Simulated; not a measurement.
Born–Oppenheimer molecular dynamics of F₂GeH₄ (7 atoms, charge 0, multiplicity 1). It starts at the highest image of a converged band. Of that band: Neighbouring images differ by up to 1.5 eV, so the band resolves the path poorly. A vibrational analysis at the climbing image gives one clearly imaginary mode, 789i cm⁻¹: a first-order saddle point.

Theory: RKS PBE-D4/def2-SVP.

- ensemble: NVE (velocity Verlet)
- time step: 0.5 fs
- steps asked: 200
- starting velocities drawn for: 300 K
- seed: 9761

Frames 2.5 fs apart, positions in Å.

Velocities at 45.0 fs (Å/ps):

```
Ge 5.16 -1.66 -4.55
H -0.38 20.86 0.02
H 5.93 -38.79 -33.31
F -2.67 -1.91 10.54
H 2.86 -0.40 -2.27
F -16.80 8.28 8.47
H -13.18 17.68 4.87
```

```xyz
7
Properties=species:S:1:pos:R:3 time_fs=45.0 energy_less_start_eV=-0.718 T=1412
Ge -0.070 -0.047 -0.171
H 0.078 -0.281 1.342
H 1.316 0.331 -0.656
F -1.046 1.261 -0.872
H -0.527 -1.366 -0.823
F -1.918 0.784 1.538
H -1.688 0.108 2.157
7
Properties=species:S:1:pos:R:3 time_fs=47.5 energy_less_start_eV=-0.783 T=1512
Ge -0.057 -0.051 -0.183
H 0.076 -0.225 1.348
H 1.347 0.238 -0.745
F -1.053 1.256 -0.845
H -0.528 -1.369 -0.829
F -1.960 0.805 1.560
H -1.722 0.155 2.169
7
Properties=species:S:1:pos:R:3 time_fs=50.0 energy_less_start_eV=-0.817 T=1565
Ge -0.043 -0.055 -0.195
H 0.073 -0.162 1.357
H 1.392 0.156 -0.836
F -1.058 1.250 -0.817
H -0.547 -1.378 -0.834
F -2.005 0.827 1.581
H -1.749 0.181 2.205
7
Properties=species:S:1:pos:R:3 time_fs=52.5 energy_less_start_eV=-0.817 T=1564
Ge -0.030 -0.060 -0.207
H 0.074 -0.092 1.353
H 1.414 0.083 -0.911
F -1.063 1.243 -0.789
H -0.583 -1.385 -0.828
F -2.050 0.849 1.603
H -1.778 0.207 2.247
7
Properties=species:S:1:pos:R:3 time_fs=55.0 energy_less_start_eV=-0.850 T=1615
Ge -0.015 -0.064 -0.221
H 0.081 -0.020 1.330
H 1.399 0.024 -0.958
F -1.067 1.236 -0.761
H -0.629 -1.383 -0.805
F -2.096 0.870 1.627
H -1.819 0.258 2.267
7
Properties=species:S:1:pos:R:3 time_fs=57.5 energy_less_start_eV=-0.873 T=1651
Ge -0.001 -0.069 -0.234
H 0.098 0.050 1.296
H 1.355 -0.018 -0.982
F -1.069 1.229 -0.733
H -0.681 -1.372 -0.763
F -2.143 0.891 1.651
H -1.858 0.300 2.301
7
Properties=species:S:1:pos:R:3 time_fs=60.0 energy_less_start_eV=-0.855 T=1623
Ge 0.013 -0.074 -0.248
H 0.129 0.113 1.267
H 1.317 -0.041 -1.003
F -1.071 1.223 -0.707
H -0.736 -1.357 -0.703
F -2.191 0.913 1.674
H -1.893 0.327 2.355
7
Properties=species:S:1:pos:R:3 time_fs=62.5 energy_less_start_eV=-0.855 T=1624
Ge 0.027 -0.080 -0.262
H 0.176 0.166 1.251
H 1.317 -0.045 -1.042
F -1.072 1.218 -0.682
H -0.789 -1.346 -0.630
F -2.238 0.934 1.700
H -1.938 0.374 2.388
7
Properties=species:S:1:pos:R:3 time_fs=65.0 energy_less_start_eV=-0.852 T=1618
Ge 0.039 -0.086 -0.276
H 0.241 0.204 1.243
H 1.351 -0.035 -1.103
F -1.073 1.214 -0.658
H -0.834 -1.342 -0.550
F -2.285 0.955 1.726
H -1.988 0.426 2.417
7
Properties=species:S:1:pos:R:3 time_fs=67.5 energy_less_start_eV=-0.823 T=1573
Ge 0.051 -0.091 -0.289
H 0.324 0.224 1.228
H 1.380 -0.020 -1.166
F -1.073 1.210 -0.637
H -0.863 -1.344 -0.467
F -2.334 0.976 1.751
H -2.026 0.459 2.473
7
Properties=species:S:1:pos:R:3 time_fs=70.0 energy_less_start_eV=-0.808 T=1551
Ge 0.063 -0.097 -0.301
H 0.421 0.224 1.198
H 1.373 -0.006 -1.215
F -1.072 1.208 -0.618
H -0.867 -1.350 -0.388
F -2.382 0.996 1.777
H -2.070 0.500 2.517
7
Properties=species:S:1:pos:R:3 time_fs=72.5 energy_less_start_eV=-0.833 T=1589
Ge 0.075 -0.102 -0.313
H 0.528 0.207 1.152
H 1.323 0.003 -1.251
F -1.070 1.206 -0.600
H -0.846 -1.357 -0.319
F -2.429 1.016 1.804
H -2.121 0.557 2.541
```

Of the whole run (100 fs, mean temperature of the second half 1576 K): The conserved energy stayed within 0.069 meV per atom of its start (net change 0.034 meV per atom), so the integration is sound. The kinetic energy rose, since the run started high on the potential surface and went downhill. It ends in pieces (FGeH3 + FH), so much of that is their flight and rotation, not heat. A run of 0.1 ps of so small a system gives no equilibrium averages. The orbitals stay closed-shell, which can raise the energy where a bond breaks towards radicals; this wasn't checked here.

Time of the run: 5.6 min on 1 thread of Arm Neoverse V2, with other jobs on the host, peak memory 0.15 GiB.
